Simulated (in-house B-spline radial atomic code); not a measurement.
Whole-atom quantities along the 2-electron series, configuration 1s2. Breit and QED terms are first order and not part of the total energy; the density at the nucleus is averaged over the nuclear charge. Computed with a radial B-spline atomic code at the basis-set limit: Dirac-Hartree-Fock, average of the configuration, finite nuclei.

```tsv
ion	Z	E/Z² (Eh)	Σ<r²> (bohr²)	n(0)/Z³ (bohr⁻³)	Lamb diamagnetic shielding (ppm)	repulsion over attraction	Breit energy (eV)	self-energy (eV)	vacuum polarisation (eV)	Dirac less non-relativistic energy (Eh)
Es97+	99	-1.1713	0.00041802	7.833	5008.05	0.0028516	425.19	956.5	-267.64	-1740.28
Fm98+	100	?	?	?	?	?	?	?	?	?
Md99+	101	-1.1817	0.00039314	8.6332	5215.96	0.0027784	456.49	1042.87	-301.88	-1916.63
No100+	102	-1.1872	0.00038122	9.0857	5324.7	0.0027425	472.89	1088.88	-320.73	-2010.83
Lr101+	103	-1.1927	0.00036966	9.5185	5436.15	0.0027073	489.75	1136.96	-340.57	-2108.82
Rf102+	104	?	?	?	?	?	?	?	?	?
Db103+	105	-1.2044	0.00034743	10.57	5670.83	0.002638	525.16	1239.99	-384.65	-2318.85
Sg104+	106	-1.2105	0.00033677	11.149	5793.88	0.002604	543.71	1295.33	-408.9	-2430.94
```

Question: Fill in the row of Fm98+.

Answer: E/Z² (Eh): -1.1764; Σ<r²> (bohr²): 0.00040541; n(0)/Z³ (bohr⁻³): 8.2079; Lamb diamagnetic shielding (ppm): 5110.36; repulsion over attraction: 0.0028148; Breit energy (eV): 440.59; self-energy (eV): 998.78; vacuum polarisation (eV): -284.18; Dirac less non-relativistic energy (Eh): -1826.44.

Question: Fill in the row of Rf102+.

Answer: E/Z² (Eh): -1.1985; Σ<r²> (bohr²): 0.00035839; n(0)/Z³ (bohr⁻³): 10.028; Lamb diamagnetic shielding (ppm): 5551.65; repulsion over attraction: 0.0026724; Breit energy (eV): 507.18; self-energy (eV): 1187.27; vacuum polarisation (eV): -361.91; Dirac less non-relativistic energy (Eh): -2211.55.

Question: With what power of Z does the column «vacuum polarisation (eV)» change over this range?

Answer: A fit of the logarithm of its size against log Z from Z = 99 to 106 has slope 6.20.

Run times: 16 timed runs behind this took 0.01 to 0.14 s of wall time each (median 0.07 s), on one thread (processor not recorded).
